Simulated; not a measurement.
`ClB[SeH]` + `C[SeH]` → `C[Se]BCl` + H₂Se at 500 K and 1 bar (ligand exchange at a B–Se bond).

Gas-phase electronic energies from the program, PBE0-D4/def2-TZVP geometries. CCSD(T)/CBS adds triple-zeta CCSD(T) − MP2 to the extrapolated MP2 energy (def2 sets, frozen cores). For Se outer-core shells are correlated without core-valence functions, which leaves a few kJ/mol of doubt a bond. Scalar relativity is left out up to krypton. Each species was taken in one conformer, which may not be the lowest.

```csv
species,CCSD(T)/CBS energy (Eh),H − E (kJ/mol),S (J/(mol·K))
`ClB[SeH]`,-2886.53463,85.9,328.3
`C[SeH]`,-2441.15625,142.1,299.3
`C[Se]BCl`,-2925.79549,174.4,387.6
H₂Se,-2401.89790,53.1,237.8
```

H − E and S are ideal-gas, rigid-rotor, harmonic terms from PBE0-D4/def2-TZVP, for one conformer and one mirror image of each species. 1 Eh = 2625.50 kJ/mol, R = 8.31446 J/(mol·K).

Task: By hand: ΔE, ΔH, ΔS and ΔG.

Result: ΔE = (-2925.79549) + (-2401.89790) − (-2886.53463) − (-2441.15625) = -0.00251 Eh = -6.6 kJ/mol. Δ(H − E) = 174.4 + 53.1 − 85.9 − 142.1 = -0.5, so ΔH = -7.1 kJ/mol. ΔS = 387.6 + 237.8 − 328.3 − 299.3 = -2.2 J/(mol·K). ΔG = -7.1 − 500 × (-2.2)/1000 = -6.0 kJ/mol.

Task: By hand: the equilibrium constant, and the temperature at which ΔG would vanish if ΔH and ΔS stayed fixed.

Result: log₁₀ K = −ΔG/(RT ln 10) = 0.6. ΔG = 0 at ΔH/ΔS = 3227 K, far beyond where these terms or the molecules hold.

The number of gas molecules stays the same, so ΔS is small and ΔH decides. A doubt of 5 kJ/mol in ΔE shifts log₁₀ K by 0.5 here. Other conformers and mirror images would add mixing entropy, several J/(mol·K) or more a flexible species. These are equilibria of isolated gas molecules and say nothing of rates. Largest T1 diagnostic: 0.012 (customary marks: 0.02 for closed shells, 0.045 for open ones).

Wall times of runs on species here (3 to 8 atoms): PBE0-D4/def2-TZVP relaxation (4 runs), 3.7 to 76 s each; PBE0-D4/def2-TZVP vibrational analysis (4 runs), 4.5 to 91 s each. They ran on 2 to 4 threads of AMD EPYC 7R13 or Arm Neoverse V1 (where recorded). Some hosts were shared, and the program was a development build.
